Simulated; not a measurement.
Reactions of CH9FSi3 (`C[SiH2][SiH2][SiH2]F`).

Gas-phase electronic energies from the program, PBE0-D4/def2-TZVP geometries. CCSD(T)/CBS adds triple-zeta CCSD(T) − MP2 to the extrapolated MP2 energy (def2 sets, frozen cores). This one scheme is used for every species. Functionals use def2-TZVPP. def2 core potentials past Kr. For Se, Te outer-core shells are correlated without core-valence functions, which leaves a few kJ/mol of doubt a bond. Scalar relativity is left out up to krypton. One conformer a species, not always the lowest.

```tsv
reaction	PBE0-D4 (eV)	HF/CBS(def2) (eV)	CCSD(T)/CBS(def2) (eV)
`C[SiH2][SiH2][SiH2]F` + H–F → `C[SiH2]F` + `F[SiH2][SiH3]`	-1.14	-1.76	-1.31
`C[SiH2][SiH2][SiH2]F` + `O=C[SeH]` → `C[SiH2][Se]C=O` + `F[SiH2][SiH3]`	-0.49	-0.66	-0.60
`C[SiH2][SiH2][SiH2]F` + `CN[SiH3]` → `C[SiH2]N(C)[SiH3]` + `F[SiH2][SiH3]`	-0.36	-0.64	-0.53
`C[SiH2][SiH2][SiH2]F` + `SS` → `C[SiH2]SS` + `F[SiH2][SiH3]`	-0.49	-0.66	-0.58
`C[SiH2][SiH2][SiH2]F` + `NCF` → `C[SiH2]NCF` + `F[SiH2][SiH3]`	-0.22	-0.57	-0.38
`C[SiH2][SiH2][SiH2]F` + H₂Te → `C[SiH2][TeH]` + `F[SiH2][SiH3]`	-0.49	-0.69	-0.59
```

Largest T1 diagnostic: 0.015, for `O=C[SeH]`.

Wall times of runs on species here: PBE0-D4/def2-TZVP vibrational analysis (11 runs), 1.2 s to 3.6 min each. They ran on 2 threads of various AMD EPYC and Arm Neoverse processors (where recorded), plus one NVIDIA H100 GPU for one of the runs. Some shared hosts and GPUs; development build.
